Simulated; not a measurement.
Abstraction of H: C2H6OSi + C2H5O2Si → C2H5OSi + C2H6O2Si

Species: C2H6OSi `C=C[SiH2]O`, singlet; C2H5O2Si `CC(=O)O[SiH2]`, doublet; C2H5OSi `[H]/[C]=C/[SiH2]O`, doublet; C2H6O2Si `CC(=O)O[SiH3]`, singlet. A radical takes H: the energy is the difference in strength between the C–H bond broken and the Si–H bond made.

Shapes, held fixed at every level: PBE0-D4/def2-TZVP. Flexible molecules stand in one conformer, not always the lowest. Programs: an electronic-structure code. The zero-point and thermal change to 298 K, harmonic and unscaled (PBE0-D4/def2-TZVP), is -10.8 kJ/mol.

Problem. Estimate ΔH(298 K) of this reaction.

Solution. B2PLYP/def2-TZVPP gives ΔH(298 K) = +60.6 kJ/mol; the levels span +31.6 to +67.2. The median of the levels is +58.1. No measured value is set beside it here. Spin contamination: C2H5OSi (⟨S²⟩ up to 0.92). Open shells run unrestricted unless RO is named. Core time is wall time times threads, on shared x86 and Arm servers, and rough.

| level | kind | ΔH(298 K) (kJ/mol) | core time (sum over the molecules) |
| --- | --- | --- | --- |
| HF/def2-SVP | Hartree–Fock | +33.7 | – |
| HF/def2-TZVPP | Hartree–Fock | +31.6 | – |
| B3LYP-D4/def2-TZVPP | global hybrid | +62.0 | 68 s |
| PBE0-D4/def2-TZVPP | global hybrid | +67.2 | 51 s |
| r2SCAN0-D4/def2-TZVPP | global hybrid | +57.4 | 86 s |
| wB97X-V/def2-TZVPP | range-separated hybrid | +58.1 | 2.1 min |
| B2PLYP/def2-TZVPP | double hybrid | +60.6 | 85 s |

Run times: 32 timed runs behind this (inputs of 9 to 11 atoms) took 2.7 s to 21 min of wall time each (median 8.5 s), on 2 to 4 threads of AMD EPYC 7R13 or Arm Neoverse V2 (where recorded), plus one NVIDIA H100 GPU for one of the runs. Some hosts and some GPUs were shared, so the times are rough. The program was a development build.
